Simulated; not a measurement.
The thulium ion Tm21+, configuration [Kr] 4d10 4f2.

All-electron calculation, scalar-relativistic Kohn-Sham, LB94 model potential, spin-polarised, spherical densities, finite nucleus; open shells are filled with parallel spins first (spin-orbit coupling, left out, can overturn this in heavy ions); Fermi nuclear charge, rms radius 5.2256 fm. Program: a radial shooting solver on a logarithmic mesh with Libxc functionals.

Energy parts (hartree):
part                   energy
kinetic            14601.6683
electron-nucleus  -31862.6625
Hartree             4126.8990
(The LB94 potential has no energy functional, so no total or exchange-correlation energy is given.)

Orbitals (lengths in bohr, moments of r in powers of bohr; <r^-3> diverges for s and p1/2; r(90%) holds 90 % of the orbital's charge):
1s down: occ. 1; eigenvalue (hartree) -2208.641; <r> 0.01999; <r^4> 8.029e-07; r(90%) 0.0363
1s up: occ. 1; eigenvalue (hartree) -2208.641; <r> 0.01999; <r^4> 8.029e-07; r(90%) 0.0363
2s down: occ. 1; eigenvalue (hartree) -391.9683; <r> 0.08476; <r^4> 0.0001241; r(90%) 0.131
2s up: occ. 1; eigenvalue (hartree) -391.9663; <r> 0.08476; <r^4> 0.0001241; r(90%) 0.131
2p down: occ. 3; eigenvalue (hartree) -348.9544; <r> 0.07528; <r^4> 0.00009468; r(90%) 0.123; <r^-3> 15220
2p up: occ. 3; eigenvalue (hartree) -348.9529; <r> 0.07528; <r^4> 0.00009468; r(90%) 0.123; <r^-3> 15220
3s down: occ. 1; eigenvalue (hartree) -106.0783; <r> 0.2203; <r^4> 0.004603; r(90%) 0.322
3s up: occ. 1; eigenvalue (hartree) -106.0773; <r> 0.2204; <r^4> 0.004609; r(90%) 0.322
3p up: occ. 3; eigenvalue (hartree) -93.02642; <r> 0.2195; <r^4> 0.004854; r(90%) 0.328; <r^-3> 3305
3p down: occ. 3; eigenvalue (hartree) -93.02559; <r> 0.2194; <r^4> 0.004846; r(90%) 0.327; <r^-3> 3306
3d down: occ. 5; eigenvalue (hartree) -76.86949; <r> 0.1989; <r^4> 0.003768; r(90%) 0.309; <r^-3> 436.7
3d up: occ. 5; eigenvalue (hartree) -76.86895; <r> 0.1990; <r^4> 0.003776; r(90%) 0.309; <r^-3> 436.6
4s up: occ. 1; eigenvalue (hartree) -37.68511; <r> 0.4800; <r^4> 0.09536; r(90%) 0.685
4s down: occ. 1; eigenvalue (hartree) -37.59344; <r> 0.4802; <r^4> 0.09558; r(90%) 0.685
4p up: occ. 3; eigenvalue (hartree) -33.21355; <r> 0.5018; <r^4> 0.1171; r(90%) 0.722; <r^-3> 838.2
4p down: occ. 3; eigenvalue (hartree) -33.12560; <r> 0.5021; <r^4> 0.1175; r(90%) 0.723; <r^-3> 836.5
4d up: occ. 5; eigenvalue (hartree) -27.29858; <r> 0.5196; <r^4> 0.1444; r(90%) 0.765; <r^-3> 101.1
4d down: occ. 5; eigenvalue (hartree) -27.21464; <r> 0.5201; <r^4> 0.1451; r(90%) 0.766; <r^-3> 100.9
4f up: occ. 2; eigenvalue (hartree) -20.79486; <r> 0.5196; <r^4> 0.1644; r(90%) 0.797; <r^-3> 21.14
4f down: occ. 0; eigenvalue (hartree) -20.71851; <r> 0.5201; <r^4> 0.1656; r(90%) 0.798; <r^-3> 21.15
5s up: occ. 0; eigenvalue (hartree) -18.81564; <r> 0.9061; <r^4> 1.126; r(90%) 1.26
5s down: occ. 0; eigenvalue (hartree) -18.78482; <r> 0.9076; <r^4> 1.134; r(90%) 1.26
5p up: occ. 0; eigenvalue (hartree) -17.06392; <r> 0.9560; <r^4> 1.414; r(90%) 1.34; <r^-3> 287.7
5p down: occ. 0; eigenvalue (hartree) -17.03774; <r> 0.9578; <r^4> 1.425; r(90%) 1.34; <r^-3> 286.6

The highest occupied level is 4f up at -565.86 eV. The spin density at the nucleus is -0.401 e/bohr^3 (1s 0.009, 2s 0.506, 3s -5.117, 4s 4.200). The electron density at the nucleus is 1.002e+06 e/bohr^3 (large components only). Spin moment in Bohr magnetons: 2. Summed over all electrons, <r^2> = 6.919 bohr^2, which gives a Langevin (diamagnetic) susceptibility term of -5.48 x 10^-6 cm^3/mol. For comparison, the ionisation energy in NIST's Atomic Spectra Database is 570 eV (theoretical). In exact Kohn-Sham theory the highest level is minus the ionisation energy, but local and semilocal functionals leave it too shallow, through self-interaction and a potential that decays too fast; potentials with the right tail come closer. The density falls to 0.001 e/bohr^3 at r = 1.46 bohr.

Timing: the calculation behind this needed 0.2 s of wall time on one thread (processor not recorded).
